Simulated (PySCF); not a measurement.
Compound: NbCp2Cl2, C₁₀H₁₀Cl₂Nb (doublet state).
Bonds: Nb1–C2, Nb1–C3, Nb1–C4, Nb1–C5, Nb1–C6, Nb1–C12, Nb1–C13, Nb1–C14, Nb1–C15, Nb1–C16, Nb1–Cl22, Nb1–Cl23, C2–C3, C2–C6, C3–C4, C4–C5, C5–C6, C12–C13, C12–C16, C13–C14, C14–C15, C15–C16. Hydrogens: H7 on C2; H8 on C3; H9 on C4; H10 on C5; H11 on C6; H17 on C12; H18 on C13; H19 on C14; H20 on C15; H21 on C16.

Computed with PySCF, PBE0-D3(BJ)/def2-SVP geometry optimisation, gas phase, def2 core potentials past Kr.

Task: List the bond lengths, angles and torsions at this level.

Result: 
| bond | length (Å) |
| --- | --- |
| Nb1–C2 | 2.360 |
| Nb1–C3, Nb1–C14 | 2.375 |
| Nb1–C4 | 2.434 |
| Nb1–C5 | 2.458 |
| Nb1–C6, Nb1–C13 | 2.395 |
| Nb1–C12 | 2.411 |
| Nb1–C15, Nb1–C16 | 2.426 |
| Nb1–Cl22, Nb1–Cl23 | 2.423 |
| C2–C3 and 5 like bonds | 1.421 |
| C2–H7 and 9 like bonds | 1.088 |
| C4–C5, C12–C13, C15–C16 | 1.408 |
| C12–C16 | 1.427 |

Bonds in one row agree within 0.01 Å and their mean is given. A selection of angles:
| angle | degrees |
| --- | --- |
| C2–Nb1–C3 | 34.9 |
| C2–Nb1–C4 | 57.0 |
| C2–Nb1–C12 | 78.6 |
| C2–Nb1–C13 | 109.8 |
| C2–Nb1–C14 | 133.7 |
| C2–Nb1–C15 | 111.0 |
| C2–Nb1–Cl22 | 122.2 |
| C2–Nb1–Cl23 | 128.2 |
| C3–Nb1–C4 | 34.4 |
| C3–Nb1–C12 | 107.2 |
| C3–Nb1–C13 | 141.2 |
| C3–Nb1–C14 | 145.6 |
| C3–Nb1–C16 | 92.3 |
| C3–Nb1–Cl22 | 87.5 |
| C3–Nb1–Cl23 | 130.3 |
| C4–Nb1–C12 | 135.6 |
| C4–Nb1–C13 | 160.1 |
| C4–Nb1–C14 | 165.0 |
| C4–Nb1–C15 | 138.9 |
| C4–Nb1–C16 | 126.8 |
| C4–Nb1–Cl22 | 78.2 |
| C4–Nb1–Cl23 | 96.5 |
| C5–Nb1–C12 | 119.5 |
| C5–Nb1–C14 | 156.7 |
| C5–Nb1–C15 | 167.2 |
| C5–Nb1–Cl22 | 104.1 |
| C6–Nb1–C12 | 86.1 |
| C6–Nb1–C13 | 103.7 |
| C6–Nb1–C14 | 138.3 |
| C6–Nb1–Cl22 | 134.7 |
| C6–Nb1–Cl23 | 93.6 |
| C12–Nb1–Cl23 | 110.4 |
| C13–Nb1–Cl23 | 80.3 |
| C14–Nb1–Cl23 | 83.3 |
| C15–Nb1–Cl23 | 116.0 |
| C16–Nb1–Cl22 | 105.6 |
| Cl22–Nb1–Cl23 | 87.8 |
| Nb1–C2–C3 | 73.0 |
| Nb1–C2–H7 | 120.0 |
| C3–C2–C6 | 108.4 |
| C3–C2–H7 | 125.8 |
| Nb1–C3–C2 | 72.1 |
| Nb1–C3–C4 | 75.2 |
| C2–C3–H8 | 126.8 |

Dihedral angles: C2–Nb1–C4–C3 -38° (synclinal); C2–Nb1–C5–C4 -79° (synclinal); C2–Nb1–C12–C13 -156° (antiperiplanar); C2–Nb1–C13–C12 25° (synperiplanar); C2–Nb1–C14–C13 -56° (synclinal); C2–Nb1–C15–C14 -139° (anticlinal); C2–Nb1–C16–C12 -85° (synclinal). The mirror-image conformer, all signs reversed, is as good.

Nb1 (niobium bonded to 10 C and 2 Cl) has angles from 33.4° to 167.2°. The 10 C–Nb bonds span 2.360 Å (Nb1–C2) to 2.458 Å (Nb1–C5), a spread of 0.098 Å.

Point group: C1 (no symmetry element, even within 0.4 Å). Stationary, but not proved a minimum. ⟨S²⟩ = 0.755 (exact for a doublet: 0.75).

Time and hardware: the PBE0-D3(BJ)/def2-SVP geometry optimisation behind this (23 atoms in its input) took 29 min on one thread of Arm Neoverse V2, with a peak memory of 2 GiB. The host was shared with other jobs, which can slow a run.
